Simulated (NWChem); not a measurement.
```tsv
	SMILES	formula	geometry optimised at
A	C[S](C)->[Au][Cl]	C2H6AuClS	PBE0/def2-SVP
B	[Cu][Cl]	CuCl	PBE0-D3(BJ)/def2-TZVP
C	O=C1C[SiH2][SiH2]1	C2H6OSi2	PBE0/def2-SVP
D	[F][V]([F])([F])([F])[F]	VF5	PBE-D3(BJ)/def2-SVP
```

Rank by dipole moment, lowest first, as NWChem gives it at Hartree-Fock/def2-SVP; def2 core potentials past Kr. Flexible species stand in one conformer each, which need not be the lowest.

D (0.00 D), C (3.15 D), B (6.54 D), A (9.27 D)
